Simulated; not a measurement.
Q: Coherent X-ray form factor from a spherical all-electron density. Method: Dirac Kohn-Sham, XLYP, spin-unpolarised, spherical densities, point nucleus; computed with a radial shooting solver on a logarithmic mesh with Libxc functionals.

sin(theta)/lambda (1/angstrom)  f0 (electrons)
0.05                                   103.136
0.1                                    100.685
0.15                                    97.008
0.2                                     92.564
0.25                                    87.776
0.3                                     82.963
0.4                                     73.982
0.5                                     66.280
0.6                                     59.841
0.8                                     49.940
1                                       42.814
1.25                                    36.315
1.5                                     31.314
2                                       23.487

The species is in the configuration that NIST lists as its ground one. Which atom or ion scatters so?

A: The hassium ion Hs4+, [Rn] 5f14 6d4. Extrapolating in s^2 from the first two rows gives f0(0) = 104.0, near the electron count 104; among species with that count, the fall with angle is slower the higher Z, and the table is that of Z = 108; from so few rows the species is fixed only to a neighbour or two.

Timing: the calculation behind this took 0.32 s of wall time on one thread (processor not recorded).
